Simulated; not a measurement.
Values are calculated unless marked as measured or tabulated.
Species: Mt I. Configuration: [Rn] 5f14 6d5 7s2 7p2 (a chosen configuration; the ground configuration is not known). Level of theory: scalar-relativistic Kohn-Sham, MS2 meta-GGA, spin-unpolarised, spherical densities, finite nucleus; meta-GGA in the generalised Kohn-Sham scheme; Fermi nuclear charge, rms radius 6.02 fm (estimated from 0.836 A^(1/3) + 0.57 fm) (a radial shooting solver on a logarithmic mesh with Libxc functionals).

Unscreened Slater integrals over Kohn-Sham orbitals (cm^-1).

integral,value
"F0(7p,7p)",51117
"F2(7p,7p)",27245
"F0(7p,6d)",63220
"F2(7p,6d)",21209
"G1(7p,6d)",10912
"G3(7p,6d)",8291.1
"F0(7p,7s)",60029
"G1(7p,7s)",28878
"F0(7p,5f)",67344
"F2(7p,5f)",8181.0
"G2(7p,5f)",1804.6
"G4(7p,5f)",1630.7
"F0(6d,6d)",108470
"F2(6d,6d)",57432
"F4(6d,6d)",38323
"F0(6d,7s)",88898
"G2(6d,7s)",31473
"F0(6d,5f)",136330
"F2(6d,5f)",40246
"F4(6d,5f)",20018
"G1(6d,5f)",14417
"G3(6d,5f)",12683
"G5(6d,5f)",10152
"F0(7s,7s)",79010
"F0(7s,5f)",100990
"G3(7s,5f)",4481.6
"F0(5f,5f)",256120
"F2(5f,5f)",130170
"F4(5f,5f)",86556
"F6(5f,5f)",64220

Derived for the open shells (J is the average intra-shell exchange parameter used in DFT+U). 6d: Racah B = F2/49 - 5 F4/441 = 737.6 cm^-1, C = 35 F4/441 = 3042 cm^-1, C/B = 4.12, F4/F2 = 0.667, J = (F2 + F4)/14 = 6840 cm^-1. 7p: J = F2/5 = 5449 cm^-1.

The run behind this took 0.23 s (wall time) on one thread (processor not recorded).
